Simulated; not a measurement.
The same path of C$_{2}$H$_{7}$NOSn (12 atoms, charge 0, multiplicity 1) was run 3 times with different band settings. Lost on the way: C1–H6. Made: N2–H6.

Computed with RKS PBE0-D4/def2-SVP.

Relaxed end points:

```xyz
12
Properties=species:S:1:pos:R:3
C -1.061 1.646 1.384
N -1.325 0.496 0.931
Sn 0.267 -0.709 0.360
C -0.030 -1.255 -1.688
O 1.915 0.394 0.607
H -1.887 2.318 1.694
H -0.041 2.070 1.510
H 0.455 -1.992 1.471
H -1.010 -1.742 -1.788
H -0.015 -0.355 -2.319
H 0.756 -1.947 -2.020
H 2.054 1.022 -0.110
```

```xyz
12
Properties=species:S:1:pos:R:3
C -1.568 1.839 0.570
N -0.771 1.052 1.243
Sn 0.395 -0.608 0.587
C -0.135 -0.910 -1.461
O 2.303 -0.096 0.801
H -0.685 1.272 2.238
H -1.569 1.493 -0.498
H 0.238 -1.916 1.679
H -0.860 -1.731 -1.545
H -0.581 0.009 -1.869
H 0.772 -1.163 -2.027
H 2.539 0.703 0.316
```

Common settings: optimiser quadratic models (default); start path through a guess of the saddle point; force threshold 0.05 eV/Å; end points relaxed.

| run | movable images | climbing image | spring | iteration limit |
| --- | --- | --- | --- | --- |
| 1 | 7 | yes | 5.0 eV/Å² | 50 |
| 2 | 1 | no | 5.0 eV/Å² | 60 |
| 3 | 7 | yes | 0.1 eV/Å² | 54 |

(1) What does each run give, and how far can it be trusted?

## Answers

(1) Run 1: converged after 32 iterations, highest image 3.345 eV above the first end. The profile has 2 maxima (images 2, 5) with wells between them (image 3): this band takes more than one step, which may be the mechanism or a detour left from its start path. Neighbouring images differ by up to 3.3 eV, so the band resolves the path poorly. A vibrational analysis at the climbing image gives one clearly imaginary mode, 1966i cm⁻¹: a first-order saddle point.
Run 2: converged after 14 iterations, highest image 1.465 eV above the first end. The highest image is an end point: on this band no image between the ends rises above it. So few images can step over the top or miss a turn of the path.
Run 3: converged after 31 iterations, highest image 3.332 eV above the first end. Beside the main top the profile has a ripple of under 15 meV (maxima at images 4, 6), which may be a very shallow well or noise. Neighbouring images differ by up to 1.8 eV, so the band resolves the path poorly. The order of the stationary point at the top wasn't checked.
The orbitals stay closed-shell, which can raise the energy where a bond breaks towards radicals; this wasn't checked here.

Wall times: PBE0-D4/def2-SVP relaxation (2 runs, 12 atoms), 60 to 71 s each; PBE0-D4/def2-SVP vibrational analysis, 2.4 min; PBE0-D4/def2-SVP path search (3 runs, 12 atoms), 47 s to 11 min each. They ran on 2 threads of AMD EPYC 7R13 (Zen 3). Launch command: `dft run input.yaml --threads 2 --pin off --max-ram 3072MiB --backend cpu --events-out ev --progress --plain --runs-dir out`. Each time covers all that its run computed. The hosts were shared with other jobs. The program was a development build.
